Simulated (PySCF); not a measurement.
Isomers of C5H11FSi, mass 118.061 u with the commonest isotopes. The calculation used CAM-B3LYP/def2-SVPD in PySCF (dipole) on a GFN2-xTB geometry, gas phase. One conformer each, none proved a minimum here; rigid rotors.

Problem. Order these by dipole moment, largest first.
A. `[CH3:1][SiH:2]([CH3:3])/[CH:4]=[CH:5]/[CH2:6][F:7]` with C1–Si2–C4–C5 120°, C4–C5–C6–F7 0°
B. `[CH3:1][CH:2]([CH3:3])[SiH2:4]/[CH:5]=[CH:6]/[F:7]` with C1–C2–Si4–C5 -63°, C2–Si4–C5–C6 103°
C. `[CH3:1][SiH:2]([CH3:3])/[CH:4]=[CH:5]\[CH2:6][F:7]` with C1–Si2–C4–C5 -67°, C4–C5–C6–F7 -144°
D. `[F:1][CH2:2][C@H:3]1[CH2:4][CH2:5][SiH2:6][CH2:7]1` with F1–C2–C3–C4 -60°, C2–C3–C4–C5 175°, C3–C4–C5–Si6 -38°, C4–C5–Si6–C7 14°, C5–Si6–C7–C3 13°

Solution. C (2.28 D), D (1.74 D), B (1.59 D), A (1.37 D).

Problem. Order these by rotational constant C, largest first.
A. `[CH3:1][SiH:2]([CH3:3])/[CH:4]=[CH:5]/[CH2:6][F:7]` with C1–Si2–C4–C5 120°, C4–C5–C6–F7 0°
B. `[CH3:1]/[CH:2]=[C:3](/[F:4])[SiH2:5][CH2:6][CH3:7]` with C2–C3–Si5–C6 -73°, C3–Si5–C6–C7 179°
C. `[CH3:1][SiH:2]([CH3:3])/[CH:4]=[CH:5]\[CH2:6][F:7]` with C1–Si2–C4–C5 -67°, C4–C5–C6–F7 -144°
D. `[F:1][CH2:2][C@H:3]1[CH2:4][CH2:5][SiH2:6][CH2:7]1` with F1–C2–C3–C4 -60°, C2–C3–C4–C5 175°, C3–C4–C5–Si6 -38°, C4–C5–Si6–C7 14°, C5–Si6–C7–C3 13°

Solution. D (1183 MHz), B (959.2 MHz), C (854.1 MHz), A (805.2 MHz).

Problem. Order these by out-of-plane moment Σ m c² = (Ia + Ib − Ic)/2, largest first.
A. `[CH3:1][CH:2]([CH3:3])[SiH2:4]/[CH:5]=[CH:6]/[F:7]` with C1–C2–Si4–C5 -63°, C2–Si4–C5–C6 103°
B. `[CH3:1][CH2:2]/[CH:3]=[CH:4]\[CH2:5][SiH2:6][F:7]` with C1–C2–C3–C4 -115°, C3–C4–C5–Si6 93°, C4–C5–Si6–F7 -176°
C. `[F:1][CH2:2][C@H:3]1[CH2:4][CH2:5][SiH2:6][CH2:7]1` with F1–C2–C3–C4 -60°, C2–C3–C4–C5 175°, C3–C4–C5–Si6 -38°, C4–C5–Si6–C7 14°, C5–Si6–C7–C3 13°
D. `[CH3:1][SiH:2]([CH3:3])/[CH:4]=[CH:5]\[CH2:6][F:7]` with C1–Si2–C4–C5 -67°, C4–C5–C6–F7 -144°
E. `[CH3:1][SiH:2]([CH3:3])/[CH:4]=[CH:5]/[CH2:6][F:7]` with C1–Si2–C4–C5 120°, C4–C5–C6–F7 0°
F. `[CH3:1]/[CH:2]=[C:3](/[F:4])[SiH2:5][CH2:6][CH3:7]` with C2–C3–Si5–C6 -73°, C3–Si5–C6–C7 179°

Solution. A (60.39 u·Å²), E (45.94 u·Å²), C (33.66 u·Å²), B (33.30 u·Å²), F (31.71 u·Å²), D (30.86 u·Å²).

| SMILES | point group | Ia (u·Å²) | Ib (u·Å²) | Ic (u·Å²) | κ | μa (D) | μb (D) | μc (D) |
| --- | --- | --- | --- | --- | --- | --- | --- | --- |
| C[SiH](C)/C=C/CF | Cs | 128.34 | 591.15 | 627.61 | -0.97 | 0.37 | 0.00 | 1.32 |
| C[SiH](C)/C=C\CF | C1 | 123.60 | 529.83 | 591.72 | -0.94 | 1.99 | 0.44 | 1.01 |
| FC[C@H]1CC[SiH2]C1 | C1 | 122.23 | 372.33 | 427.24 | -0.88 | 0.45 | 0.50 | 1.61 |
| C/C=C(/F)[SiH2]CC | C1 | 171.57 | 418.75 | 526.90 | -0.75 | 0.81 | 2.06 | 0.09 |
| CC(C)[SiH2]/C=C/F | C1 | 152.85 | 494.48 | 526.55 | -0.95 | 1.51 | 0.15 | 0.48 |
| CC/C=C\C[SiH2]F | C1 | 139.99 | 508.31 | 581.69 | -0.91 | 1.68 | 0.62 | 0.48 |

Timing: 6 timed runs behind this (TDDFT CAM-B3LYP/def2-SVPD; inputs of 18 atoms) took 91 s to 2 min of wall time each (median 1.8 min), on one thread of Arm Neoverse N1. The hosts were shared, so the times are rough.
